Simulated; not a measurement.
Species: U29+. Configuration: [Kr] 4d10 4f14 5s2 5p1 (the NIST ground configuration). Calculated with a radial shooting solver on a logarithmic mesh with Libxc functionals: non-relativistic Kohn-Sham, LDA (Slater exchange, Perdew-Wang correlation), spin-unpolarised, spherical densities, point nucleus; relativity is left out, which matters for an element this heavy.

X-ray form factor f0, the Fourier transform of the density (f0(0) = 63):

sin(theta)/lambda (1/angstrom),f0 (electrons)
0.05,62.879
0.1,62.521
0.15,61.931
0.2,61.122
0.25,60.111
0.3,58.916
0.4,56.068
0.5,52.770
0.6,49.211
0.8,41.958
1,35.256
1.25,28.276
1.5,22.977
2,16.571

Run time: the run behind this took 0.12 s on one thread (processor not recorded).
